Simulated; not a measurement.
Reaction (cleavage of the B–Si bond): `C[SiH2]B(N)Cl` + NH₃ → `NB(N)Cl` + `C[SiH3]`

Calculated with an electronic-structure code (gas phase, PBE0-D4/def2-TZVP geometries, no zero-point term in ΔE). CCSD(T)/CBS adds triple-zeta CCSD(T) − MP2 to the extrapolated MP2 energy (def2 sets, frozen cores). This one scheme is used for every species. Functionals use def2-TZVPP. B3LYP here is the variant with VWN-RPA as its local correlation; programs differ in this. HSE06 is defined as in plane-wave codes. One conformer a species, not always the lowest.

```csv
level,ΔE (kcal/mol),difference from CCSD(T)/CBS
LDA (SPW92),-24.8,-0.9
PBE-D4,-21.7,2.2
BLYP-D4,-23.4,0.5
r2SCAN-D4,-24.6,-0.7
PBE0-D4,-23.4,0.5
B3LYP-D4,-24.8,-0.9
HSE06-D4,-23.3,0.6
BHLYP-D4,-26.6,-2.7
CAM-B3LYP-D4,-26.5,-2.6
revPBE,-22.0,1.9
PBE0,-24.2,-0.3
B3LYP,-26.2,-2.3
BHLYP,-28.2,-4.3
CCSD/def2-SVP,-27.5,-3.6
MP2/def2-QZVPP,-25.1,-1.2
SCS-MP2/def2-QZVPP,-25.6,-1.7
CCSD(T)/CBS,-23.9,0
```

Largest T1 diagnostic among the species: 0.012.

Leaving LDA and LC-ωPBE aside and taking each functional with its dispersion term where it has one, the values, not all of them listed here, spread over 5.0 kcal/mol, from BHLYP-D4 to revPBE-D4. LDA lies −2.2 kcal/mol from PBE without D4. From BLYP to BHLYP (50 % exact exchange), in def2-TZVPP and without D4, ΔE moves by −3.3 kcal/mol.

CCSD(T)/CBS has its own doubt, a few kJ/mol and more with outer-core shells, so smaller differences from it don't rank the levels.

Wall-clock times of runs on species here (4 to 12 atoms): CCSD(T)/def2-SVP single point (4 runs), 0.35 to 4.1 s each; BHLYP-D4/def2-TZVPP single point (4 runs), 0.7 to 2.9 s each; r2SCAN-D4/def2-TZVPP single point (4 runs), 1.4 to 4.1 s each; PBE0-D4/def2-TZVP vibrational analysis (4 runs), 7.5 s to 2.4 min each. They ran on 2 to 4 threads of various AMD EPYC, Arm Neoverse and Intel Xeon processors. The hosts were shared with other jobs. The program was a development build.
